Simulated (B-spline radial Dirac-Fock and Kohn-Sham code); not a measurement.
Photoemission from Np at 6200 eV, detector at θ = 90°, φ = 0°

System: atomic neptunium, configuration [Rn] 5f4 6d1 7s2. Level of theory: Dirac-Hartree-Slater photoionisation with a Latter tail; cross sections with all multipoles, angular parameters from the dipole term and its interference with E2; a radial atomic solver. Thresholds are tabulated edges, those marked * orbital energies of the model. For linearly polarised light dσ/dΩ = σ/(4π) [1 + β P₂(cos θ) + (δ + γ cos²θ) sin θ cos φ], with θ from the polarisation vector and φ the angle between the beam and the projection of the electron momentum on the plane normal to the polarisation. The dipole factor is 1 + βP₂ and the non-dipole term is the rest of the bracket. Open shells are filled statistically over j.

Input file task.json (cfg lists n, l and occupation; rrms is the nuclear radius in fm):

```json
{"items": [{
  "Z": 93,
  "q": 0,
  "cfg": [[1, 0, 2], [2, 0, 2], [2, 1, 6], [3, 0, 2], [3, 1, 6], [3, 2, 10], [4, 0, 2], [4, 1, 6], [4, 2, 10], [4, 3, 14], [5, 0, 2], [5, 1, 6], [5, 2, 10], [5, 3, 4], [6, 0, 2], [6, 1, 6], [6, 2, 1], [7, 0, 2]],
  "A": 237,
  "rrms": 5.7436,
  "do": "xps",
  "hv": [52.6, 54.1, 60, 64.9, 80, 88.7, 122.0, 150, 200, 300, 366.0, 400, 809.0, 863.0, 974.0, 1000, 1640.0, 1820.0, 2000, 2120.0, 2640.0, 4400.0, 5280.0, 6200.0, 6410.0, 8200.0, 11000.0, 12200.0, 12600.0, 14000.0],
  "edges": {"K": 118669.0, "L1": 22427.0, "L2": 21600.0, "L3": 17610.0, "M1": 5739.0, "M2": 5366.0, "M3": 4435.0, "M4": 3849.0, "M5": 3664.0, "N1": 1501.0, "N2": 1328.0, "N3": 1085.0, "N4": 816.0, "N5": 771.0, "N6": 414.0, "N7": 403.0, "O1": 338.0, "O2": 274.0, "O3": 206.0, "O4": 109.0, "O5": 101.0}
}]}
```

Launch: `python xray2_run.py task.json out`

```
subshell  threshold (eV)  σ (kb)     β      γ       δ  dipole factor  non-dipole term  dσ/dΩ (kb/sr)
      3s          5739.0    10.6  1.72   1.74   0.003          0.142           +0.003          0.123
   3p1/2          5366.0    16.0  1.19   0.66   0.102          0.405           +0.102          0.644
   3p3/2          4435.0    39.3  1.38   0.09   0.022          0.310           +0.022           1.04
   3d3/2          3849.0    48.3  1.14  -0.08   0.071          0.432           +0.071           1.93
   3d5/2          3664.0    64.0  1.20   0.06   0.066          0.401           +0.066           2.38
      4s          1501.0    3.77  1.79   0.32  -0.005          0.105           -0.005         0.0300
   4p1/2          1328.0    4.95  1.68   0.01  -0.011          0.160           -0.011         0.0584
   4p3/2          1085.0    10.4  1.71  -0.05   0.011          0.147           +0.011          0.131
   4d3/2           816.0    9.25  1.41   0.42   0.073          0.293           +0.073          0.269
   4d5/2           771.0    12.2  1.34   0.52   0.069          0.332           +0.069          0.389
   4f5/2           414.0    2.93  0.98   1.10   0.239          0.509           +0.239          0.174
   4f7/2           403.0    3.57  0.94   1.12   0.244          0.528           +0.244          0.219
      5s           338.0    1.05  1.80   0.17  -0.006          0.098           -0.006        0.00773
   5p1/2           274.0    1.26  1.72   0.00  -0.012          0.141           -0.012         0.0130
   5p3/2           206.0    2.52  1.75  -0.02   0.012          0.127           +0.012         0.0279
   5d3/2           109.0    1.79  1.45   0.50   0.069          0.277           +0.069         0.0492
   5d5/2           101.0    2.33  1.35   0.59   0.067          0.327           +0.067         0.0732
   5f5/2           9.43*  0.0844  0.98   1.11   0.232          0.511           +0.232        0.00499
   5f7/2           8.30*   0.100  0.94   1.13   0.237          0.531           +0.237        0.00613
      6s          53.83*   0.220  1.81   0.14  -0.006          0.097           -0.006        0.00160
   6p1/2          34.95*   0.225  1.72   0.00  -0.012          0.138           -0.012        0.00226
   6p3/2          24.65*   0.408  1.75  -0.01   0.012          0.123           +0.012        0.00441
   6d3/2           4.31*  0.0127  1.45   0.51   0.068          0.275           +0.068       0.000346
   6d5/2           3.69*  0.0148  1.35   0.60   0.067          0.326           +0.067       0.000462
      7s           5.64*  0.0220  1.81   0.14  -0.006          0.097           -0.006       0.000159
```

Values without a named source are computed, but for edge energies of neutral atoms, which are taken from tables.
